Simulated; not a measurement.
The numbers below are computed, except where a source is named.
All-electron atom: Mc I in [Rn] 5f14 6d10 7s2 7p3 (a chosen configuration; the ground configuration is not known). Level of theory: Dirac Kohn-Sham, PBE, spin-unpolarised, spherical densities, finite nucleus; open shells fill j = l - 1/2 first; Fermi nuclear charge, rms radius 6.1 fm (estimated from 0.836 A^(1/3) + 0.57 fm) (a radial shooting solver on a logarithmic mesh with Libxc functionals).

Unscreened Slater integrals over Kohn-Sham orbitals (cm^-1). Large and small components are both included.

integral,value
"F0(7p3/2,7p3/2)",51860
"F2(7p3/2,7p3/2)",26997
"F0(7p3/2,7p1/2)",60615
"G2(7p3/2,7p1/2)",24792
"F0(7p3/2,7s1/2)",63523
"G1(7p3/2,7s1/2)",23181
"F0(7p3/2,6d5/2)",66006
"F2(7p3/2,6d5/2)",19059
"G1(7p3/2,6d5/2)",7459.9
"G3(7p3/2,6d5/2)",5986.2
"F0(7p1/2,7p1/2)",77573
"F0(7p1/2,7s1/2)",84757
"G1(7p1/2,7s1/2)",55854
"F0(7p1/2,6d5/2)",92214
"G3(7p1/2,6d5/2)",20720
"F0(7s1/2,7s1/2)",94751
"F0(7s1/2,6d5/2)",106590
"G2(7s1/2,6d5/2)",37894
"F0(6d5/2,6d5/2)",129510
"F2(6d5/2,6d5/2)",69055
"F4(6d5/2,6d5/2)",46495

Cost: the run behind this took 0.32 s on one thread (processor not recorded).
